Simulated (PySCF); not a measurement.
## Dipole moment and polarisability of `C=C[C@@H]1C=COC1`

Compound: C6H8O.
Geometry (GFN2-xTB, Å), atoms numbered from 1 in this order:
```
atom  x, y, z in Å
C1     2.4821   -0.0193    0.1469
C2     1.2615    0.0880   -0.3423
C3     0.0093   -0.0615    0.4690
C4    -0.8609   -1.1811   -0.0540
C5    -2.0244   -0.6818   -0.4427
O6    -2.1639    0.6575   -0.2668
C7    -0.9519    1.1424    0.3119
H8     3.3574    0.0817   -0.4721
H9     2.6582   -0.2136    1.1925
H10    1.1032    0.2798   -1.3956
H11    0.2778   -0.2247    1.5176
H12   -0.5398   -2.2010   -0.1046
H13   -2.8797   -1.1733   -0.8700
H14   -0.5397    1.9095   -0.3517
H15   -1.1936    1.6055    1.2731
```

Level: B3LYP/def2-SVPD (PySCF), static field, nuclei fixed, core orbitals frozen in the response. The polarisability tensor in these axes (au):

```
x   95.33 -1.77  7.34
y   -1.77 65.96  0.85
z    7.34  0.85 60.01
```

What are the eigenvalues, a third of the trace, and Δα (Δα² = ½Σ(αi − αj)² over the three pairs)?

Principal values 58.36, 66.06 and 96.88 au; mean 73.77 au = 10.93 Å³ = 12.16 × 10⁻⁴⁰ C²·m²/J; Δα = 35.30 au (48 % of the mean).

What is the dipole moment, and where does it point?

(0.80, -0.30, 0.39) D, 0.94 D in size, pointing from the negative to the positive side. Measured along this direction, the outermost atoms are H13 at the negative end and H9 at the positive end.

What molar refraction does this α imply?

Lorentz–Lorenz: R = (4π/3)N_A α = 2.5225 cm³/(mol·Å³) × 10.93 Å³ = 27.6 cm³/mol, in the limit of long wavelengths.

What depolarisation ratio follows for Rayleigh scattering of linearly polarised light, taking the static tensor?

ρ = 3Δα²/(45ᾱ² + 4Δα²) = 3739.1/(244866 + 4985.4) = 0.015.

Find the Langevin capture rate constant for NO+ (29.998 u) meeting this molecule (96.058 u), k = 2.342 × 10⁻⁹ cm³/s × √(α in Å³ / reduced mass in u).

The reduced mass is 22.86 u, so k = 1.62 × 10⁻⁹ cm³/s. The formula leaves out the permanent dipole, which adds to the capture rate.

Form Σ f/ω² (atomic units) for the 8 lowest TDDFT singlets, given as eV and f, and set it beside the mean polarisability, which is this sum over all singlets: 5.08, 0.0429; 5.76, 0.0204; 6.21, 0.0538; 6.49, 0.0079; 6.51, 0.0477; 6.71, 0.1002; 6.74, 0.0535; 7.08, 0.0037.

They add up to 6.27 au, 8.5 % of the 73.77 au; the largest single term is 1.65 au, from the state at 6.71 eV. Terms in order: 1.23, 0.46, 1.03, 0.14, 0.83, 1.65, 0.87, 0.05 au. Higher excitations give the rest. The strengths listed sum to 0.330.

Geometry: GFN2-xTB, one conformer, isolated molecule.

These values come from a run that also computed excited states. On one thread of an x86-64 server (shared host), this took 33 s wall.
